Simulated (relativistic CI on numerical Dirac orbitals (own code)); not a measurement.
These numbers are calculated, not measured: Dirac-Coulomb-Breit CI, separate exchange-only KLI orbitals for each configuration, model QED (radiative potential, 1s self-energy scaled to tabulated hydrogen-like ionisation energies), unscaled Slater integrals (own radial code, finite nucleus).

Configurations in the expansion (outside the closed core [Ar] 3d10): 4s2.4p6.4d4, 4s2.4p6.4d3.4f, 4s2.4p5.4d5, 4s2.4p5.4d4.4f, 4s.4p6.4d5, 4s.4p6.4d4.4f, 4s2.4p6.4d2.4f.5s, 4s2.4p6.4d3.5s, 4s2.4p6.4d3.5p, 4s2.4p6.4d3.5d, 4s2.4p5.4d4.5s, 4p6.4d5.4f, 4s2.4p6.4d3.5f, 4s.4p6.4d3.4f.5s, 4s2.4p6.4d2.5s.5p, 4s2.4p6.4d3.6s, 4s2.4p6.4d3.6p, 4s2.4p6.4d3.6f, 4s2.4p6.4d3.7p, 4p6.4d6, 4p5.4d7, 4p5.4d6.4f, 4s2.4p6.4d2.5s2, 4s2.4p6.4d.4f.5s2, 4s2.4p5.4d2.4f.5s2, 4s.4p6.4d2.4f.5s2. Double excitations out of closed p, d and f shells are left out; levels of such configurations are missing from the list, as are those of other unlisted configurations, and high levels can miss mixing partners. These lack a partner that the ground configuration has and come out too high: 4s2.4p5.4d4.5s.

At this charge energies of transitions that change n are usually good to better than 1 %, and those within a shell (Δn = 0) to a few per cent.

Outline of the computed level scheme of Cf LIX. Lowest level of each configuration: 4s2.4p6.4d4 3P_0 at 0.000 eV; 4s2.4p5.4d5 3F°_4 at 337.047 eV; 4s2.4p6.4d3.4f 3H°_4 at 377.635 eV.

Some strong electric-dipole decays among the lowest 45 levels: 4s2.4p5.4d5 3D°_1 → 4s2.4p6.4d4 3P_0 (4.3e+11 s⁻¹); 4s2.4p6.4d3.4f 3H°_5 → 4s2.4p6.4d4 3F_4 (3.9e+10 s⁻¹); 4s2.4p5.4d5 3D°_1 → 4s2.4p6.4d4 5D_2 (2.6e+10 s⁻¹); 4s2.4p6.4d3.4f 3P°_2 → 4s2.4p6.4d4 5D_1 (2.5e+10 s⁻¹); 4s2.4p6.4d3.4f 3P°_2 → 4s2.4p6.4d4 5D_2 (1.5e+10 s⁻¹); 4s2.4p5.4d5 3F°_4 → 4s2.4p6.4d4 3F_4 (1.5e+10 s⁻¹); 4s2.4p5.4d5 3P°_2 → 4s2.4p6.4d4 3F_3 (1.5e+10 s⁻¹); 4s2.4p6.4d3.4f 3F°_3 → 4s2.4p6.4d4 5D_2 (1.3e+10 s⁻¹).

LS names give the leading component of a level, which can be under half, so a name can repeat, a term be missing and a line seem to break the LS rules.

The run behind this needed 19 s of wall time on one thread of Intel Xeon Platinum 8375C (Ice Lake). The host was shared with other jobs, which can slow a run.
